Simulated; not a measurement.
The numbers below are computed, except where a source is named.
C IV, configuration 1s1.75 2s1.25 (fractional occupations, a model configuration). Level of theory: scalar-relativistic Kohn-Sham, RPBE, spin-polarised, spherical densities, finite nucleus; open shells are filled with parallel spins first; Fermi nuclear charge, rms radius 2.4702 fm (a radial shooting solver on a logarithmic mesh with Libxc functionals).

Unscreened Slater integrals over Kohn-Sham orbitals (eV). They are taken over the spin-up orbitals. Empty in this configuration: 2p.

\begin{tabular}{lr}
integral & value \\ \hline
F0(2s,2s) & 19.786 \\
F0(2s,1s) & 27.608 \\
G0(2s,1s) & 2.3963 \\
F0(2s,2p) & 20.454 \\
G1(2s,2p) & 12.370 \\
F0(1s,1s) & 96.955 \\
F0(1s,2p) & 29.409 \\
G1(1s,2p) & 4.0852 \\
F0(2p,2p) & 21.458 \\
F2(2p,2p) & 10.225 \\
\end{tabular}

Time and hardware: the run behind this took 0.06 s of wall time on one thread (processor not recorded).
